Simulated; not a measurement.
Species: the neon ion Ne3+. Configuration: [He] 2s2 2p3.

Calculated with a radial shooting solver on a logarithmic mesh with Libxc functionals: non-relativistic Kohn-Sham, BLYP, spin-polarised, spherical densities, point nucleus; open shells are filled with parallel spins first.

Energy parts (eV):
part                     energy
total                 -3382.646
kinetic                3377.969
electron-nucleus      -7653.490
Hartree                1183.729
exchange-correlation   -290.853

Orbitals (lengths in bohr, moments of r in powers of bohr):
1s up: occ. 1; eigenvalue (eV) -914.7586; <r^4> 0.002969; <1/r> 9.599; <r^2> 0.03378
1s down: occ. 1; eigenvalue (eV) -911.3286; <r^4> 0.002916; <1/r> 9.624; <r^2> 0.03352
2s up: occ. 1; eigenvalue (eV) -105.8480; <r^4> 0.9876; <1/r> 1.849; <r^2> 0.7413
2s down: occ. 1; eigenvalue (eV) -97.9846; <r^4> 1.121; <1/r> 1.796; <r^2> 0.7836
2p up: occ. 3; eigenvalue (eV) -83.6232; <r^4> 0.9998; <1/r> 1.753; <r^2> 0.6880
2p down: occ. 0; eigenvalue (eV) -75.2513; <r^4> 1.232; <1/r> 1.698; <r^2> 0.7544

The highest occupied level is 2p up at -83.623 eV. The spin density at the nucleus is -0.114 e/bohr^3 (1s -1.463, 2s 1.349), a Fermi contact field of -6 T. The electron density at the nucleus is 631.5 e/bohr^3. Virial ratio -V/T = 2.00138. Summed over all electrons, <r^2> = 3.656 bohr^2, which gives a Langevin (diamagnetic) susceptibility term of -2.9 x 10^-6 cm^3/mol. The density falls to 0.001 e/bohr^3 at r = 2.17 bohr. Spin moment in Bohr magnetons: 3. For comparison, the ionisation energy in NIST's Atomic Spectra Database is 97.190 eV (semi-empirical). In exact Kohn-Sham theory the highest level is minus the ionisation energy, but local and semilocal functionals leave it too shallow, through self-interaction and a potential that decays too fast; potentials with the right tail come closer.

Cost: the run behind this took 0.06 s of wall time on one thread (processor not recorded).
